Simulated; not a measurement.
Isolated molecules relaxed with PBE0-D4/def2-TZVP; ΔE leaves out vibrations. CBS: MP2 limit from def2 TZ/QZ plus the TZ coupled-cluster correction, frozen cores. DFT in def2-TZVPP. B3LYP here is the variant with VWN-RPA as its local correlation; programs differ in this. One conformer a species, not always the lowest.

Consider the redistribution: `B[SiH2]CS[SiH3]` + `C[SiH](F)S` → `B[SiH2][SiH](C)F` + `[SiH3]SCS`.

```csv
level,ΔE (kJ/mol)
BLYP-D4,94.7
BLYP,95.5
B3LYP,102.3
r2SCAN0,107.0
HF/def2-SVP,113.8
HF/def2-QZVPP,119.9
SCS-MP2/def2-QZVPP,114.0
HF/CBS(def2),120.0
```

(1) What does CCSD(T)/CBS give? (Best estimate.)

Largest T1 diagnostic among the species: 0.013.

## Answers

(1) Computed: +108.5 kJ/mol. The listed levels differ from it by -13.8, -13.0, -6.2, -1.5, 5.3, 11.4, 5.5, 11.5 kJ/mol.

From r2SCAN to r2SCAN0 (25 % exact exchange), in def2-TZVPP and without D4, ΔE moves by +4.7 kJ/mol. At CCSD(T), def2-SVP lies −9.6 kJ/mol from the extrapolated value and def2-TZVPP −0.4 kJ/mol.

CCSD(T)/CBS has its own doubt, a few kJ/mol and more with outer-core shells, so smaller differences from it don't rank the levels.

Wall times of runs on species here (9 to 14 atoms): BLYP-D4/def2-TZVPP single point (4 runs), 1.6 to 3.6 s each; CCSD(T)/def2-TZVPP single point (4 runs), 37 s to 13 min each. They ran on 2 to 4 threads of various AMD EPYC and Arm Neoverse processors (where recorded). Some hosts were shared, and the program was a development build.
